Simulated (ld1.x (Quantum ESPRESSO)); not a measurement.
## Pu (Z = 94) PAW: all-electron and pseudo phase curves

ld1.x (Quantum ESPRESSO) 7.5 input, shortened:

```
&input
   title='Pu', zed=94., rel=1, dft='PBE', iswitch=3,
   config='[Rn] 5f6 6d0 7s0.5 7p0'
 /
 &inputp
   pseudotype=3, lpaw=.true., tm=.true., lloc=-1, rcloc=2.45,
   nlcc=.true., new_core_ps=.true., rcore=0.75,
   which_augfun='BESSEL', rmatch_augfun=0.70
 /
8
6S  1  0   2.00   0.00  2.25  2.65  0.0
7S  2  0   0.50   0.00  2.25  2.65  0.0
6P  2  1   6.00   0.00  2.80  3.25  0.0
7P  3  1   0.00   0.00  2.80  3.25  0.0
6D  3  2   0.00   0.00  3.30  3.85  0.0
6D  3  2   0.00   1.95  3.30  3.85  0.0
5F  4  3   6.00   0.00  1.00  1.30  0.0
5F  4  3   0.00  -0.10  1.00  1.30  0.0
 &test
   configts(1)='5f6 6s2 6p6 6d0 7s0.5 7p0'
 /
```

The phase is arctan(r·u′/u) with u = r·R(r), unwrapped; energies in Ry, scanned from -6 to 5 Ry. A pole is an energy at which the radial function vanishes at the test radius. The pseudo phase is shifted by a multiple of π to meet the all-electron one at the reference energy, and phase errors are pseudo minus all-electron; the curves can meet again beyond the range given. Levels narrower than the energy grid can be missing from the lists of poles.

For each channel, where are the poles, and over which energies does the pseudopotential scatter like the atom?

| channel | radius (bohr) | reference energy (Ry) | poles, all-electron | poles, pseudo | unbroken range about the reference energy with phases within 0.05 rad | phase error 1 Ry above the reference energy (rad) |
| --- | --- | --- | --- | --- | --- | --- |
| s | 4.21 | -0.86 | -0.31, 3.17 | -0.31, 3.22 | below 5.0 | +0.000 |
| p | 4.21 | -0.54 | -2.34, 0.58, 4.42 | -2.34, 0.52, 4.47 | -2.7 to 1.3 | -0.012 |
| d | 4.21 | -0.73 | -0.52, 2.07 | -0.52, 2.07 | below 0.4 | -0.029 |
| f | 4.21 | -0.85 | -0.83, 1.22, 4.34 | -0.83, 1.22, 4.37 | the whole range | +0.000 |

The ghost test of this file was not conclusive. Its overlap operator is not positive definite in a basis up to 400 Ry (lowest eigenvalue p -0.28), so the file is unfit for use: the generalised eigenproblem breaks down once the basis is large enough, and its test numbers describe a broken file.

Phases in the p channel:

```
E (Ry)  all-electron  pseudo
 -6.00         1.466   1.466
 -5.74         1.463   1.463
 -5.48         1.460   1.460
 -5.22         1.457   1.457
 -4.96         1.453   1.453
 -4.70         1.449   1.449
 -4.44         1.444   1.445
 -4.18         1.439   1.440
 -3.92         1.434   1.434
 -3.66         1.427   1.428
 -3.40         1.419   1.421
 -3.14         1.410   1.413
 -2.88         1.397   1.413
 -2.62         1.376   1.364
 -2.36        -1.265  -1.266
 -2.10        -1.761  -1.765
 -1.84        -1.794  -1.797
 -1.58        -1.832  -1.835
 -1.32        -1.887  -1.890
 -1.06        -1.984  -1.987
 -0.80        -2.211  -2.213
 -0.54        -3.003  -3.003
 -0.28        -4.143  -4.148
 -0.02        -4.488  -4.496
  0.24        -4.620  -4.630
  0.50        -4.694  -4.707
  0.76        -4.747  -4.765
  1.02        -4.794  -4.820
  1.28        -4.844  -4.887
  1.54        -4.911  -4.993
  1.80        -5.025  -5.237
  2.06        -5.309  -6.153
  2.32        -6.386  -7.264
  2.58        -7.342  -7.559
  2.84        -7.590  -7.671
  3.10        -7.691  -7.731
  3.36        -7.747  -7.769
  3.62        -7.784  -7.796
  3.88        -7.811  -7.818
  4.14        -7.834  -7.835
  4.40        -7.853  -7.850
  4.66        -7.870  -7.864
  4.92        -7.888  -7.877
```

The run behind this took 1.6 s on one thread (processor not recorded).
